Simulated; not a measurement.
Input:

Input:
```yaml
crystal:
  periodic: [false, false, false]
  atoms:
    - {symbol: C, position_ang: [1.04026750, -0.37593961, -0.01423724]}
    - {symbol: N, position_ang: [-0.11684659, 0.48974460, 0.19151581]}
    - {symbol: C, position_ang: [-1.24598269, -0.02303043, -0.18381086]}
    - {symbol: H, position_ang: [1.77800493, 0.11733555, -0.66719488]}
    - {symbol: H, position_ang: [1.55320242, -0.56566915, 0.94223077]}
    - {symbol: H, position_ang: [0.76036857, -1.34627438, -0.46512181]}
    - {symbol: H, position_ang: [-2.03935871, 0.76021600, 0.03776388]}
basis:
  gaussian:
    orbitals: def2-TZVPD
hamiltonian:
  xc: {name: B3LYP}
total_charge: -1
output: {forces: true}
```

Predict the final energy.

-133.35154 Eh (B3LYP/def2-TZVPD). The basis has 147 functions.
